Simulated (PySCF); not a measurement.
SiHMe2Cl, C2H7ClSi.
InChI=1S/C2H7ClSi/c1-4(2)3/h4H,1-2H3

The closed-shell ground state was solved at several levels (PySCF, density fitting, gas phase, non-relativistic). Geometry: PBE0-D3(BJ)/def2-SVP; no solvent, vibrations or thermal averaging.

```
          level  basis functions  HOMO (eV)  LUMO (eV)  gap (eV)  dipole (D)
 B3LYP/pcSseg-1              117      -8.31       0.71      9.02        2.33
B3LYP/def2-SVPD              147      -8.33       0.22      8.55        2.24
```

Problem. Estimate the row for PBE0/pcSseg-1, a basis of 117 functions; the other rows only guide the guess.

Solution. HOMO -8.58 eV, LUMO 0.90 eV, gap 9.48 eV, dipole 2.40 D.

Problem. Over all these levels, which gives the widest orbital gap and which the narrowest?

Solution. PBE0/pcSseg-1 (global hybrid, 25 % exact exchange) has the widest, 9.48 eV, and B3LYP/def2-SVPD (global hybrid, 20 % exact exchange) the narrowest, 8.55 eV. Functional and basis both differ between the two, so the spread mixes both effects.

Problem. How far do the dipole and the HOMO energy spread over the levels?

Solution. The dipole runs from 2.24 to 2.40 D (mean 2.32 D) and the HOMO from -8.58 to -8.31 eV.

Wall time of the runs with 11 atoms in the input: B3LYP/pcSseg-1 NMR shielding, 7.2 s; PBE0/pcSseg-1 NMR shielding, 13 s; TDDFT B3LYP/def2-SVPD, 77 s. They ran on one thread of Arm Neoverse V1. This isn't a like-for-like benchmark. The hosts were shared with other jobs, which can slow a run.
